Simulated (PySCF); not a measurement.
Excited states between 380 and 750 nm. Vertical TDDFT excitations of isolated species (PySCF; the level stands beside each; core orbitals frozen in the response), one conformer each, no solvent. Relativistic effects are left out although some hold elements past zinc.

1. `[SiH2](OC[SiH3])C(F)(F)F`
2. `n1c(nc(C(C)=S)nc1)F`
3. `O=C[SiH2]F`
4. `C=N[Si@@H](NC)N(C)C`
5. `C=CC1=C(C)[P@]1(=O)C(C)=O`
6. `C(C)(CF)=[Se]`

Q: For which of them does the calculation put a singlet between 380 and 750 nm?

A: 3 and 6.

1. (PBE0/def2-SVPD on a GFN2-xTB geometry) 194 nm (f 0.005); 171 nm (f 0.001); 167 nm (f 0.052); 166 nm (f 0.038); 157 nm (f 0.109).
2. (PBE0/def2-SVPD on a GFN2-xTB geometry) 800 nm (f 0.000); 349 nm (f 0.000); 326 nm (f 0.002); 313 nm (f 0.000); 268 nm (f 0.293). No computed singlet lies between 380 and 750 nm, and the lowest lies beyond, at 800 nm; a Tamm–Dancoff triplet lies at 487 nm, without intensity as long as spin–orbit coupling is left out.
3. (B3LYP/def2-SVPD on a PBE0-D3(BJ)/def2-SVP geometry) 386 nm (f 0.001); 214 nm (f 0.000); 187 nm (f 0.002); 184 nm (f 0.058); 169 nm (f 0.157). S1 lies in the visible range (380 to 750 nm), at 386 nm, f = 0.0009; light of that wavelength is violet, and its complementary colour is yellow-green; a Tamm–Dancoff triplet lies at 489 nm, without intensity as long as spin–orbit coupling is left out.
4. (CAM-B3LYP/def2-SVPD on a PBE0-D3(BJ)/def2-SVP geometry) 306 nm (f 0.000); 229 nm (f 0.014); 205 nm (f 0.046); 203 nm (f 0.014); 193 nm (f 0.007).
5. (PBE0/def2-SVPD on a PBE0-D3(BJ)/def2-SVP geometry) 347 nm (f 0.000); 284 nm (f 0.008); 276 nm (f 0.006); 257 nm (f 0.018); 256 nm (f 0.033). No computed singlet lies in the visible range (380 to 750 nm); the lowest, at 347 nm, stands 0.31 eV above its violet end (3.26 eV); a Tamm–Dancoff triplet lies at 411 nm, without intensity as long as spin–orbit coupling is left out.
6. (wB97X-D/def2-SVPD on a PBE0-D3(BJ)/def2-SVP geometry) 551 nm (f 0.000); 255 nm (f 0.216); 209 nm (f 0.001); 206 nm (f 0.014); 202 nm (f 0.110). S1 lies in the visible range (380 to 750 nm), at 551 nm, dark in the vertical dipole picture (f under 0.0005); light of that wavelength is green, and its complementary colour is purple; a Tamm–Dancoff triplet lies at 663 nm, without intensity as long as spin–orbit coupling is left out.

Wall time of the runs: TDDFT B3LYP/def2-SVPD (7 atoms), 14 s; TDDFT wB97X-D/def2-SVPD (10 atoms), 72 s; TDDFT PBE0/def2-SVPD (3 runs, 14 to 19 atoms), 1.7 to 12 min each; TDDFT CAM-B3LYP/def2-SVPD (21 atoms), 14 min. They ran on one thread of various AMD EPYC, Arm Neoverse and Intel Xeon processors (where recorded). The times give a sense of scale, and aren't a controlled comparison. Some hosts were shared, so the times are rough.
